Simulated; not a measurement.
C11H10O3Ti⁻, that is TiCp2(CO3) with one electron more. Total charge -1; doublet. Geometry r2SCAN-D4/def2-SVP, that of the neutral singlet; atoms count from 1.

```xyz
25

Ti    0.057    0.100   -0.250
C    -1.180    0.581    1.761
C    -2.018    0.867    0.655
C    -1.441    1.952   -0.063
C    -0.237    2.313    0.579
C    -0.059    1.451    1.699
H    -1.349   -0.193    2.510
H    -2.938    0.344    0.390
H    -1.824    2.371   -0.993
H     0.472    3.063    0.232
H     0.783    1.467    2.393
C     0.885   -1.576    1.229
C     1.874   -1.381    0.234
C     1.331   -1.786   -1.012
C     0.005   -2.224   -0.794
C    -0.282   -2.088    0.590
H     0.993   -1.357    2.291
H     2.862   -0.941    0.381
H     1.823   -1.693   -1.981
H    -0.696   -2.536   -1.569
H    -1.225   -2.340    1.077
O    -0.558    0.272   -2.074
C     0.560    0.935   -2.424
O     0.816    1.354   -3.523
O     1.345    1.046   -1.337
```

Single mean-field runs in def2-TZVP are fitted with def2-universal-jkfit.

Question: Estimate the Mulliken populations from the PBE0/def2-TZVP orbitals of the program.

Answer: 
```
atom  charge (e)  spin (α − β)  d electrons
 Ti1        0.62          1.06         2.71
  C2       -0.21          0.00            –
  C3       -0.17          0.02            –
  C4       -0.15         -0.01            –
  C5       -0.12         -0.02            –
  C6       -0.20          0.01            –
  H7        0.10          0.00            –
  H8        0.09          0.00            –
  H9        0.12          0.00            –
 H10        0.12          0.00            –
 H11        0.09          0.00            –
 C12       -0.20         -0.01            –
 C13       -0.13          0.01            –
 C14       -0.19          0.01            –
 C15       -0.11         -0.01            –
 C16       -0.21         -0.01            –
 H17        0.10          0.00            –
 H18        0.10          0.00            –
 H19        0.13          0.00            –
 H20        0.11          0.00            –
 H21        0.10          0.00            –
 O22       -0.49         -0.03            –
 C23        0.42          0.01            –
 O24       -0.43          0.00            –
 O25       -0.49         -0.03            –
```
Mulliken values depend strongly on the basis.

Question: Where does the spin sit?

Answer: Summed by element: Ti 1.06, C -0.01, H 0.00, O -0.05, of 1 unpaired in all. Largest on single atoms: Ti1 1.06, O22 -0.03, O25 -0.03.

Question: And the Mayer bond orders between heavy atoms (over 0.3)?

Answer: Ti1–O22 0.79 (1.93 Å); Ti1–O25 0.79 (1.93 Å); C2–C3 1.31 (1.42 Å); C2–C6 1.29 (1.42 Å); C3–C4 1.32 (1.42 Å); C4–C5 1.41 (1.41 Å); C5–C6 1.33 (1.42 Å); C12–C13 1.34 (1.42 Å); C12–C16 1.27 (1.42 Å); C13–C14 1.33 (1.42 Å); C14–C15 1.37 (1.41 Å); C15–C16 1.35 (1.42 Å); O22–C23 1.16 (1.35 Å); C23–O24 2.00 (1.20 Å); C23–O25 1.16 (1.35 Å).
